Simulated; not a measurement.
One elementary step

Start structure (C₂H₆BFO, singlet), relaxed at PBE0-D4/def2-TZVP:

B1  (0.109, -0.203, 0.487)
C2  (1.520, -0.582, 1.036)
O3  (-0.050, 0.298, -0.753)
C4  (-1.311, 0.655, -1.288)
H5  (-1.304, 1.722, -1.521)
F6  (-0.970, -0.379, 1.266)
H7  (1.739, -0.016, 1.946)
H8  (2.312, -0.397, 0.310)
H9  (1.546, -1.638, 1.321)
H10  (-1.468, 0.096, -2.212)
H11  (-2.125, 0.443, -0.593)
(Å)

The step: C₂H₆BFO ([CH3][O][B]([CH3])[F]) → CH₂BFO ([F][B]1[CH2][O]1) + CH₄; bonds formed: B1–C4, C2–H5; bonds broken: B1–C2, C4–H5. Basis: def2-TZVPP and def2-QZVPP; cores frozen in the correlated methods. Extrapolation: Hartree–Fock as exp(−7.88 √X), correlation as X^−2.97. Energies below are by CCSD(T) at an estimated basis limit (MP2 extrapolated from triple and quadruple zeta, plus CCSD(T) − MP2 in triple zeta).

What are the electronic barrier and the energy of the step, from the start structure to the end structure? (To be estimated.)

The calculation gives: Barrier 352.6 kJ/mol; step energy 190.4 kJ/mol (uphill); reverse barrier, their difference, 162.2 kJ/mol. Barrier and step energy count from the start structure, the reverse barrier from the end structure.

The saddle point: One imaginary mode of 1160i cm⁻¹.
```
 pair  start (Å)  saddle (Å)  end (Å)
B1–C4       2.43        1.60     1.50
C2–H5       4.45        1.38     1.09
B1–C2       1.56        1.77     3.46
C4–H5       1.09        1.71     3.69
```

Zero-point energy (harmonic, PBE0-D4): ZPE is 227.4 kJ/mol at the start and 216.4 kJ/mol at the saddle, so the barrier goes from 352.6 to 341.6 kJ/mol.

The T1 diagnostic stays at or below 0.014.

Labels in which every atom is bracketed show which atoms are joined, not bond orders.

For scale, one of the runs: CCSD(T)/def2-TZVPP, 239 basis functions, launched by `dft run in.yaml --threads 4 --pin off --events-out ev --progress --plain --max-ram 9574MiB`. Hardware: 4 CPU threads of an Arm Neoverse V1, shared host. Wall time 2.2 min; peak host memory 5 GiB.
